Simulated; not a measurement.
Someone meant to run MP2/6-31G on propane (C₃H₈), singlet, geometry from GFN2-xTB.

Here is a job for the program.
Input:
```yaml
crystal:
  periodic: [false, false, false]
  atoms:
    - {symbol: C, position_ang: [0.00019816, -0.00959544, 0.59262286]}
    - {symbol: C, position_ang: [0.00203840, 1.26473711, -0.24264066]}
    - {symbol: C, position_ang: [-0.00221431, -1.25621880, -0.28345724]}
    - {symbol: H, position_ang: [-0.88125307, -0.01855469, 1.23781232]}
    - {symbol: H, position_ang: [0.88208063, -0.02151901, 1.23717471]}
    - {symbol: H, position_ang: [0.00374846, 2.14435597, 0.39712642]}
    - {symbol: H, position_ang: [-0.00350616, -2.15608872, 0.32749829]}
    - {symbol: H, position_ang: [0.88367895, 1.30120929, -0.87915334]}
    - {symbol: H, position_ang: [-0.87993462, 1.30417409, -0.87851563]}
    - {symbol: H, position_ang: [-0.88428061, -1.27207466, -0.92022745]}
    - {symbol: H, position_ang: [0.87933296, -1.27503946, -0.92086516]}
basis:
  gaussian:
    orbitals: 6-31G
magnetization: {spin_polarized: false}
correlation: {method: mp2}
accuracy: tight
```

It wrote (shortened):

```
Error: YAML parse error: error: line 20 column 1: unknown variant `tight`, expected one of low, medium, high
  --> <input>:20:1
   |
18 | magnetization: {spin_polarized: false}
19 | correlation: {method: mp2}
20 | accuracy: tight
   | ^ unknown variant `tight`, expected one of low, medium, high
```

Problem. Why isn't this the intended calculation, and what should change?

Solution. accuracy has a value that isn't offered. The program stops before any SCF cycle: `Error: YAML parse error: error: line 20 column 1: unknown variant 'tight', expected one of low, medium, high`. Mend: low, medium or high.
```diff
 correlation: {method: mp2}
-accuracy: tight
```
The mended run converges to -118.49386 Eh.
